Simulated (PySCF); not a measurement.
Calculation: PBE-D3(BJ)/def2-TZVP // B3LYP-D3(BJ)/def2-SVP (PySCF 2.14.0). Gas-phase values, no solvent. One relaxed conformer stands for a flexible species; it need not be the lowest. 

Reference species (SMILES): `CC[Si](C)(C)C` (C–C–Si–C torsion 60°) (neutral, multiplicity 1).

- HOMO–LUMO gap = 6.62 eV
- S1 oscillator strength = 0.010
- HOMO = -6.53 eV

Changed species: `CC[Si](CC)(CC)CC` (4 of 4 CH3 replaced by C2H5; the reference has 1 of 4 CH3 replaced by C2H5).

**Question.** Give the shifts of the HOMO–LUMO gap, S1 oscillator strength and HOMO.

**Answer.** the HOMO–LUMO gap falls by 0.27 eV, to 6.35 eV; the S1 oscillator strength hardly moves; the HOMO increases by 0.14 eV, to -6.39 eV.
